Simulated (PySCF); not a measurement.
Excitations are Tamm–Dancoff values on a coarser integration grid. The basis has no diffuse functions, so Rydberg states are missing or too high.

# C₂H₄Si₂ (charge 0, multiplicity 1)

Calculation: PBE0-D4/def2-TZVP (PySCF). In this run the bonds changed from the drawn structure C=C1[SiH]=[SiH]1.

| Quantity | Value |
|---|---|
| HOMO | -6.16 eV |
| dipole moment | 0.90 D |
| LUMO | -2.47 eV |
| HOMO–LUMO gap | 3.68 eV |
| S1 excitation (TDA) | 2.61 eV |
| S1 oscillator strength | 0.022 |
| T1 excitation (TDA) | 1.65 eV |
| S1–T1 gap (TDA) | 0.97 eV |
| vertical ionisation energy (Delta-SCF) | 7.99 eV |
| total energy | -17882.84 eV |
| cost | very roughly 80 core-seconds |

Bond lengths (Å): C1–C2 1.327, C1–H5 1.088, C1–H6 1.087, C2–Si3 1.801, C2–Si4 1.944, Si3–Si4 2.263, Si3–H7 1.494, Si3–H8 1.673, Si4–H8 1.694. Bond angles (°): C2–C1–H5 122.0, C2–C1–H6 122.2, H5–C1–H6 115.8, C1–C2–Si3 150.7, C1–C2–Si4 132.6, Si3–C2–Si4 74.3, C2–Si3–Si4 55.8, C2–Si3–H7 129.6, C2–Si3–H8 86.7, Si4–Si3–H7 147.7, Si4–Si3–H8 48.2, H7–Si3–H8 99.8, C2–Si4–Si3 50.0, C2–Si4–H8 81.7, Si3–Si4–H8 47.4, Si3–H8–Si4 84.5.
Charge 0, spin multiplicity 1.
